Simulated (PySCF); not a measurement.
Na (SMILES [Na]), doublet.

Here is a job for PySCF.
```python
from pyscf import gto, scf, dft

mol = gto.M(
    atom='''
Na    0.000000    0.000000    0.000000
''',
    basis='6-31g*',
    charge=0,
    spin=1,
    verbose=4,
)

mf = dft.UKS(mol)
mf.xc = 'm062x'
mf.kernel()
mf.analyze()
```

Problem. What total energy does M062X/6-31G* give?

Solution. -162.234473 Ha

This value belongs to the state on which the SCF converged, which isn't shown to be the lowest.
